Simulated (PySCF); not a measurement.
**Identify the compound**

The spectra below were simulated for a compound C₆H₁₁FOSi.

1H NMR (400 MHz, computed): δ 12.53 (m, 1H), 6.06 (br s, 1H), 5.47 (m, 1H), 5.21 (br s, 1H), 4.26 (m, 1H), 2.22 (s, 3H), 1.71 (m, 3H).

13C{1H} NMR (computed): δ 248.5 (CH), 150.0 (C), 133.9 (CH2), 86.9 (CH), 27.6 (CH3), 22.4 (CH3).

- NMR shieldings at PBE0/pcSseg-1/GIAO
- coordinates at the GFN2-xTB level
- code: PySCF 2.14.0 with density-fitted response routines
- fast rotation and ring inversion assumed for equivalent nuclei, one conformer, non-relativistic Hamiltonian, gas phase

δ = σ(ref) − σ, references computed at the same level: TMS for 1H (31.72 ppm), 13C (186.93 ppm).

Question: Which of these isomers gave the spectra?
A. CC(C)/C=C(\[SiH3])C(=O)F
B. F[C@@H]1CCC=C[C@H]1O[SiH3]
C. C=C(C)[Si@@H](C=O)[C@@H](C)F

Answer: C. 

1. The formula gives 2 degrees of unsaturation (no ring in the answer).
2. 6 carbon signals for 6 carbons: no two carbons are equivalent.
3. Carbon types of the structure: 1 × C, 2 × CH, 1 × CH2, 2 × CH3, leaving 1 H on heteroatoms.
4. δC 248.5: carbonyl carbon.
5. δC 150.0: fully substituted alkene carbon; as expected for a trigonal carbon in a double bond.
6. δC 133.9: terminal =CH2 carbon; as expected for a trigonal carbon in a double bond.
7. δC 86.9: sp3 CH bonded to F and Si; the inductive effect lowers its shielding.
8. δH 12.53: hydrogen on a carbonyl carbon.

The others: CC(C)/C=C(\[SiH3])C(=O)F would give 5 carbon signals, not 6; F[C@@H]1CCC=C[C@H]1O[SiH3] would give 9 signals for carbon-bound and other non-exchanging H, not 7.

Splittings by 19F in the carbon and heteronuclear signals aren't shown, as no couplings were computed. Shifts are as computed. Against solution values, carbons near 30 ppm lie about +3 ppm off and those near 130 ppm about +5 ppm. Of 1309 compounds with measured shifts, 239 miss one by over three times the rms of a fit or turn the order of signals round; such compounds aren't used in these exercises. Multiplicities follow the n + 1 count of equivalent neighbours, as no J values were calculated; m marks all less simple cases, F and P coupling included.

Timing: 3 timed runs behind this (PBE0/pcSseg-1 NMR shielding; inputs of 20 atoms) took 80 s to 2.3 min of wall time each, on one thread of Arm Neoverse N1 (where recorded). Some hosts were shared with other jobs.
